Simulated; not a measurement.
Reaction (redistribution): `C[SiH2]BO[SiH3]` + `B[Si](C)(N)O` → `BB[SiH2]C` + `C[Si](N)(O)O[SiH3]`

Gas-phase electronic energies from the program, PBE0-D4/def2-TZVP geometries. CCSD(T)/CBS is the MP2 limit (def2-TZVPP, def2-QZVPP) plus CCSD(T) − MP2 in def2-TZVPP, frozen cores. Functionals use def2-TZVPP. Each species was taken in one conformer, which may not be the lowest.

`C[SiH2]BO[SiH3]`:

Z-matrix (Å, degrees):
```
C
Si 1 1.880
H 1 1.093 2 110.6
H 1 1.093 2 111.0 3 -119.8
H 1 1.092 2 111.1 3 120.1
B 2 2.032 1 112.1 3 55.9
H 2 1.497 1 108.8 3 -62.5
H 2 1.492 1 110.0 3 -179.2
O 6 1.351 2 120.5 1 143.8
H 6 1.212 2 121.4 1 -37.6
Si 9 1.660 6 132.0 2 178.3
H 11 1.482 9 107.9 6 120.9
H 11 1.482 9 107.9 6 -120.2
H 11 1.485 9 110.0 6 0.4
```

`B[Si](C)(N)O`:

```xyz
13

B    -0.943   -0.872    1.589
Si    0.100   -0.283   -0.017
C     0.840    1.433    0.018
N    -1.048   -0.258   -1.296
O     1.311   -1.409   -0.163
H    -1.487   -1.940    1.588
H    -1.120   -0.186    2.555
H     0.073    2.188    0.208
H     1.593    1.513    0.805
H     1.325    1.681   -0.932
H    -1.033    0.422   -2.037
H    -1.619   -1.054   -1.524
H     2.009   -1.235   -0.796
```

`BB[SiH2]C`:

```xyz
12

B    -2.014   -1.260    0.686
B    -0.864   -0.192    1.019
Si    0.070    0.596   -0.600
C     1.940    0.523   -0.431
H    -3.144   -0.943    0.431
H    -1.753   -2.426    0.555
H    -0.477    0.211    2.078
H    -0.393    2.016   -0.662
H    -0.336   -0.046   -1.884
H     2.265    1.040    0.474
H     2.421    0.993   -1.291
H     2.285   -0.512   -0.375
```

`C[Si](N)(O)O[SiH3]`:

Cartesian coordinates in Å:
```
C -0.680 1.041 1.865
Si 0.209 0.491 0.341
N -0.052 1.371 -1.108
O 1.807 0.591 0.701
O -0.279 -1.039 0.013
Si -0.089 -2.204 -1.116
H -0.421 2.071 2.117
H -0.416 0.407 2.714
H -1.762 0.985 1.721
H -0.891 1.223 -1.645
H 0.263 2.324 -1.189
H 2.415 0.452 -0.027
H -0.477 -3.506 -0.520
H -0.954 -1.931 -2.295
H 1.327 -2.276 -1.571
```

(1) Is it downhill or uphill in electronic energy at CCSD(T)/CBS, and by how much? (Estimate.)

(2) What do these levels give: r2SCAN-D4, ωB97X-V, r2SCAN, SCS-MP2/def2-TZVPP, CCSD/def2-TZVPP, MP2/def2-QZVPP? (An estimate is asked.)

Largest T1 diagnostic among the species: 0.013.

## Answers

(1) The calculation gave: Downhill: ΔE = -0.51 eV.

(2) Computed: r2SCAN-D4 -0.65, ωB97X-V -0.50, r2SCAN -0.64, SCS-MP2/def2-TZVPP -0.46, CCSD/def2-TZVPP -0.50, MP2/def2-QZVPP -0.52 eV.

The D4 term adds −0.05 eV with B3LYP and −0.03 eV with PBE0; it sums over pairs of atoms, weighted by their polarisabilities, and B3LYP, whose exchange is more repulsive, gets the larger term. From PBE to PBE0 (25 % exact exchange), in def2-TZVPP and without D4, ΔE moves by −0.05 eV.

B3LYP here is the variant with VWN-RPA as its local correlation; programs differ in this.

Wall times of runs on species here (12 to 15 atoms): PBE0-D4/def2-TZVPP single point (4 runs), 1.8 to 9 s each on 2 to 4 threads, plus one NVIDIA H100 GPU for one of the runs; r2SCAN-D4/def2-TZVPP single point (4 runs), 2.5 to 7 s each on 2 to 4 threads, plus one NVIDIA H100 GPU for one of the runs; wB97X-V/def2-TZVPP single point (4 runs), 4.1 to 13 s each on 2 to 4 threads, plus one NVIDIA H100 GPU for one of the runs; PBE0-D4/def2-TZVP relaxation (4 runs), 36 s to 2.7 min each on 2 to 4 threads, plus one NVIDIA H100 GPU for one of the runs; PBE0-D4/def2-TZVP vibrational analysis (2 runs), 3 to 3.5 min each on 2 to 4 threads; CCSD(T)/def2-TZVPP single point (4 runs), 12 s to 10 min each on 2 to 4 threads, plus one NVIDIA H100 GPU for one of the runs. They ran on various AMD EPYC and Arm Neoverse processors. The hosts and some GPUs were shared, and the program was a development build.
